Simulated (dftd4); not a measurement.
Here is a job for dftd4.
```
$ dftd4 mol.xyz --func tpss --charge 0 --json dftd4.json --noedisp --property

# file mol.xyz
8

B      0.90405671     0.00013343    -0.00128492
B     -0.90405671    -0.00013343     0.00128492
H     -0.00015442     0.95045980    -0.00994557
H      1.51159528     0.01074595     1.00347935
H      1.50873984    -0.01030016    -1.00777209
H      0.00015442    -0.95045980     0.00994557
H     -1.50873984     0.01030016     1.00777209
H     -1.51159528    -0.01074595    -1.00347935
```

Task: Estimate the dispersion energy that D4 for tpss (dftd4) returns for this input.

Result: -2.36 kcal/mol

Task: Estimate the partial charges in atom order that D4 for tpss returns for this input.

Result: B1 -0.34, B2 -0.34, H3 0.13, H4 0.10, H5 0.10, H6 0.13, H7 0.10, H8 0.10
